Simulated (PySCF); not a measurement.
Order these species by their calculated properties.

Species are written as SMILES; each is one conformer at its optimised geometry, gas phase, non-relativistic unless stated; the electronic structure was computed with PySCF and density fitting.

Dipoles, sizes and rotational constants follow the conformer. The torsions of the flexible species, by atom-mapped SMILES:
- `[CH3:1][P@:2](=[S:3])([C:4]([F:5])=[C:6]([F:7])[F:8])[CH:9]1[CH2:10][CH2:11]1`: C1–P2–C4–F5 125°, C1–P2–C9–C10 -95°
- `[CH3:1][Si@H:2]1[CH:3]=[CH:4][C:5]([C:6]([F:7])([F:8])[F:9])=[CH:10]1`: C4–C5–C6–F7 178°
- `[CH:1]#[C:2][Si@@H:3]1[CH2:4][CH2:5][C@H:6]1[C:7]([F:8])([F:9])[F:10]`: C5–C6–C7–F8 -66°
- `[CH3:1][CH2:2][C@@H:3]([CH3:4])[P@@:5]([CH3:6])(=[O:7])[OH:8]`: C1–C2–C3–C4 174°, C2–C3–P5–C6 -61°, H–O8–P5–C3 -125°
- `[CH2:1]=[CH:2]/[C:3](=[CH:4]/[CH3:5])[O:6][CH3:7]`: C1–C2–C3–C4 -166°, C2–C3–O6–C7 76°
- `[CH2:1]=[CH:2][C@@H:3]1[CH2:4][Si@H:5]([C:6]([NH2:7])=[O:8])[O:9]1`: C1–C2–C3–C4 -117°, C4–Si5–C6–N7 -76°, H–N7–C6–Si5 -9°, H–N7–C6–Si5 -175°
- `[CH3:1][O:2][CH2:3][c:4]1[cH:5][n:6][o:7][c:8]1[SiH3:9]`: C1–O2–C3–C4 169°, O2–C3–C4–C5 164°
- `[CH3:1][O:2][CH2:3][P:4]([CH3:5])[CH:6]([CH3:7])[CH3:8]`: C1–O2–C3–P4 -178°, O2–C3–P4–C5 54°, C3–P4–C6–C7 172°
- `[CH2:1]=[N:2][SiH2:3][CH:4]1[CH2:5][CH2:6]1`: C1–N2–Si3–C4 -123°, N2–Si3–C4–C5 119°

The conformers of `N#CC[C@@H]1CC[C@H]2O[C@@H]12` aren't listed.

(1) Rank by HOMO–LUMO gap, lowest first (PBE0/pcSseg-1 at GFN2-xTB geometries).
A. `C[P@](=S)(C(F)=C(F)F)C1CC1`
B. `C=C/C(=C/C)OC`
C. `C[Si](F)(F)Cl`
D. `C=C[C@@H]1C[Si@H](C(N)=O)O1`
E. `CC[C@@H](C)[P@@](C)(=O)O`
F. `FC(F)(F)C1C=C[Si@H](C)C=1`
G. `C#C[Si@@H]1CC[C@H]1C(F)(F)F`
H. `N#CC[C@@H]1CC[C@H]2O[C@@H]12`

(2) Give the two extremes of that set in kcal/mol.

(3) Rank by dipole moment, lowest first (PBE0/pcSseg-1 at GFN2-xTB geometries).
A. `CC[C@@H](C)[P@@](C)(=O)O`
B. `COCP(C)C(C)C`
C. `C1(CC1)[SiH2]N=C`
D. `C[P@](=S)(C(F)=C(F)F)C1CC1`
E. `COCC1=C([SiH3])ON=C1`
F. `C#C[Si@@H]1CC[C@H]1C(F)(F)F`

(4) Give the two extremes of that set in atomic units.

(5) Rank by smallest rotational constant, lowest first (GFN2-xTB).
A. `C[P@](=S)(C(F)=C(F)F)C1CC1`
B. `C#C[Si@@H]1CC[C@H]1C(F)(F)F`
C. `C[Si](F)(F)Cl`
D. `CC[C@@H](C)[P@@](C)(=O)O`

(6) Rank by HOMO energy, highest first (PBE0/pcSseg-1 at GFN2-xTB geometries).
A. `COCc1cnoc1[SiH3]`
B. `C=C[C@@H]1C[Si@H](C(N)=O)O1`
C. `C[Si@H]1C=CC(C(F)(F)F)=C1`
D. `CC[C@@H](C)[P@@](C)(=O)O`
E. `C=N[SiH2]C1CC1`

(7) Give the two extremes of that set in hartree.

## Answers

(1) F (5.26 eV), B (5.84 eV), D (6.09 eV), A (6.41 eV), G (7.50 eV), H (8.41 eV), E (8.63 eV), C (10.80 eV).

(2) `C[Si@H]1C=CC(C(F)(F)F)=C1`: 121 kcal/mol; `C[Si](F)(F)Cl`: 249 kcal/mol.

(3) C (1.23 D), B (1.62 D), A (2.59 D), F (3.03 D), D (4.18 D), E (4.95 D).

(4) `C=N[SiH2]C1CC1`: 0.48 au; `COCc1cnoc1[SiH3]`: 1.95 au.

(5) A (0.531 GHz), B (0.654 GHz), D (1.159 GHz), C (2.242 GHz).

(6) E (-6.88 eV), B (-7.01 eV), C (-7.23 eV), A (-7.34 eV), D (-7.58 eV).

(7) `CC[C@@H](C)[P@@](C)(=O)O`: -0.279 Eh; `C=N[SiH2]C1CC1`: -0.253 Eh.

Run times: 11 timed runs behind this (PBE0/pcSseg-1 NMR shielding; inputs of 8 to 23 atoms) needed 14 s to 2.1 min of wall time each (median 69 s), on one thread of various Arm Neoverse and Intel Xeon processors (where recorded). Some hosts were shared, so the times are rough.
